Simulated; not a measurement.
All-electron atom: Rn4+ in [Xe] 4f14 5d9 6s2 6p2 6d1 (not the ground configuration).

All-electron calculation, Dirac Kohn-Sham, SOGGA, spin-unpolarised, spherical densities, finite nucleus; open shells fill j = l - 1/2 first; Fermi nuclear charge, rms radius 5.6915 fm. Program: a radial shooting solver on a logarithmic mesh with Libxc functionals.

Energy parts (eV):
part                       energy
total                  -642173.16
kinetic                 760687.73
electron-nucleus      -1631944.11
Hartree                 240389.77
exchange-correlation    -11306.55

Orbitals (lengths in bohr, moments of r in powers of bohr; r(90%) holds 90 % of the orbital's charge):
orbital	occ.	eigenvalue (eV)	r(90%)	small-component weight
1s1/2	2	-98375.77	0.0277	1.09e-01
2s1/2	2	-17942.02	0.0985	2.53e-02
2p1/2	2	-17276.00	0.0857	2.55e-02
2p3/2	4	-14526.99	0.0982	2.21e-02
3s1/2	2	-4439.353	0.240	8.60e-03
3p1/2	2	-4134.687	0.231	8.56e-03
3p3/2	4	-3512.966	0.255	7.56e-03
3d3/2	4	-3014.153	0.229	7.46e-03
3d5/2	6	-2883.925	0.236	7.20e-03
4s1/2	2	-1097.837	0.511	3.03e-03
4p1/2	2	-963.1264	0.517	2.93e-03
4p3/2	4	-806.7188	0.567	2.55e-03
4d3/2	4	-587.6476	0.583	2.35e-03
4d5/2	6	-558.4920	0.599	2.25e-03
4f5/2	6	-272.4046	0.634	1.90e-03
4f7/2	8	-265.3520	0.643	1.86e-03
5s1/2	2	-252.2193	1.09	8.91e-04
5p1/2	2	-203.0871	1.15	8.04e-04
5p3/2	4	-169.8771	1.27	6.81e-04
5d3/2	4	-98.6096	1.52	5.04e-04
5d5/2	5	-93.9515	1.56	4.78e-04
6s1/2	2	-65.5194	2.41	2.12e-04
6p1/2	2	-51.7922	2.70	1.72e-04
6p3/2	0	-46.0182	2.95	1.46e-04
6d3/2	1	-28.8104	3.88	9.09e-05
5f5/2	0	-28.2082	2.95	1.60e-04
6d5/2	0	-28.1404	3.96	8.78e-05
5f7/2	0	-27.8710	2.99	1.55e-04
7s1/2	0	-26.6335	4.82	6.54e-05

The highest occupied level is 6d3/2 at -28.810 eV. The configuration is held as typed, so some empty levels lie below it. The electron density at the nucleus is 3.755e+06 e/bohr^3. The density falls to 0.001 e/bohr^3 at r = 3.88 bohr.

Run time: the run behind this needed 0.21 s of wall time on one thread (processor not recorded).
